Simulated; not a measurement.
Z-matrix (Å, degrees):
```
C
N 1 1.448
H 1 1.096 2 112.9
H 1 1.094 2 111.2 3 122.0
H 1 1.093 2 109.4 3 -119.7
Si 2 1.693 1 125.5 3 98.3
H 2 1.007 1 113.9 3 -65.8
F 6 1.606 2 114.8 1 -76.1
H 6 1.481 2 108.5 1 41.1
H 6 1.480 2 108.0 1 165.7
```

The species carries charge 0 and has multiplicity 1.

(1) List the r2SCAN/def2-TZVPP orbital energies in eV. (Estimate.)

## Answers

(1) Computed: Occupied: -1791.71, -665.63, -385.19, -273.93, -142.02, -96.92, -96.87, -96.86, -30.74, -23.27, -17.57, -14.11, -12.53, -11.51, -11.19, -10.67, -10.59, -9.94, -8.96, -8.24, -6.23. Lowest empty: 0.43, 0.86, 1.64, 2.00, 2.51, 2.71, 3.54, 3.56.
